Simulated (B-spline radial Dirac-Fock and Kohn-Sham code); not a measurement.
# The free californium atom: differential elastic cross section for positrons at 613 eV

These are calculated numbers from a B-spline atomic structure program; the model is relativistic (Dirac) partial waves in the static field of the Dirac-Fock atom, without polarisation or absorption potentials.

Input of the calculation (task.json; shells as n, l, electrons):

```json
{"items": [{
  "Z": 98,
  "q": 0,
  "cfg": [[1, 0, 2], [2, 0, 2], [2, 1, 6], [3, 0, 2], [3, 1, 6], [3, 2, 10], [4, 0, 2], [4, 1, 6], [4, 2, 10], [4, 3, 14], [5, 0, 2], [5, 1, 6], [5, 2, 10], [5, 3, 10], [6, 0, 2], [6, 1, 6], [7, 0, 2]],
  "A": 251,
  "rrms": 5.8435,
  "do": "elastic",
  "energies": [[613.0, 1]],
  "theta": [0, 10, 20, 30, 40, 50, 60, 70, 80, 90, 100, 110, 120, 130, 140, 150, 160, 170, 180]
}]}
```

Launch: `python xray2_run.py task.json out`

```
θ (°)  dσ/dΩ (a₀²/sr)
    0             250
   10            28.2
   20            4.16
   30            1.47
   40           0.738
   50           0.425
   60           0.273
   70           0.189
   80           0.139
   90           0.107
  100          0.0860
  110          0.0715
  120          0.0612
  130          0.0539
  140          0.0487
  150          0.0451
  160          0.0427
  170          0.0413
  180          0.0408
```

Question: What integrated cross sections go with this distribution?

Answer: The total elastic cross section is 14.3 a₀², the first transport cross section 1.56 a₀² and the second, weighted with (3/2) sin²θ, 2.78 a₀². The mean deflection is ⟨1 − cos θ⟩ = 0.109, and 2.9 % of the collisions scatter beyond 90°.

Phase shifts modulo π (rad) for κ = −1 to −5: -1.478, -0.264, 0.638, 1.294, -1.374.
